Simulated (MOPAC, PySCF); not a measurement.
[Zr(OH)2(CH3)2], neutral singlet in the gas phase. 

Cartesian coordinates (Å):
```xyz
13

Zr    -0.3195     0.0393     0.0141
O     -1.5646     0.3914    -1.4219
H     -2.2295     0.3108    -2.1203
O     -0.1173    -1.7694     0.6616
H     -0.1859    -2.7233     0.8092
C     -0.8860     1.3302     1.7538
H     -0.9050     2.4033     1.4521
H     -0.1392     1.2240     2.5747
H     -1.8851     1.0898     2.1828
C      1.7004     0.7686    -0.6216
H      2.1228     0.2175    -1.4922
H      2.4282     0.6695     0.2171
H      1.6551     1.8464    -0.9027
```
Charge 0, multiplicity 1.

All levels are single points at this geometry (BP86-D3(BJ)/def2-SVP); Pople sets use spherical d functions. Orbital energies aren't observables, and empty levels follow the basis.

| level | HOMO (eV) | LUMO (eV) | gap (eV) | dipole (D) | vertical IE, Delta-SCF (eV) |
|---|---|---|---|---|---|
| B3LYP-D3(BJ)/def2-TZVP in PySCF | -6.92 | -0.78 | 6.13 | 2.48 | – |
| PBE-D3(BJ)/def2-TZVP in PySCF | -5.81 | -1.47 | 4.34 | 2.45 | – |
| TPSSh-D3(BJ)/def2-TZVP in PySCF | -6.41 | -0.95 | 5.46 | 2.55 | – |
| B3LYP/6-311+G** (LANL2DZ on Zr) in PySCF | -7.07 | -1.12 | 5.95 | 2.35 | – |
| B3LYP/6-31G* (LANL2DZ on Zr) in PySCF | -6.70 | -0.73 | 5.97 | 2.48 | 8.87 |
| B3LYP/LANL2DZ in PySCF | -6.78 | -0.72 | 6.06 | 2.61 | – |
| M06-2X/6-31G* (LANL2DZ on Zr) in PySCF | -8.27 | 0.24 | 8.51 | 2.44 | – |
| PM6 in MOPAC | -8.38 | 0.99 | 9.37 | 3.27 | – |
| PM7 in MOPAC | -7.75 | 3.25 | 11.01 | 2.24 | – |
